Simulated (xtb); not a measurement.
Input for xtb:
```
$ xtb mol.xyz --gfn 2 --uhf 1 --opt vtight --json

# file mol.xyz
4

Si    -0.02389085     0.00122699     0.22921403
H     -0.62652836     1.29416516    -0.05567906
H      1.40955441    -0.16059927    -0.12026023
H     -0.78403355    -1.17775137    -0.02283873
```

What does this run give for the dipole moment, total energy at the end of the optimisation?


| Quantity | Result |
|---|---|
| dipole moment | 0.14 D |
| total energy at the end of the optimisation | -3.1903 Eh |
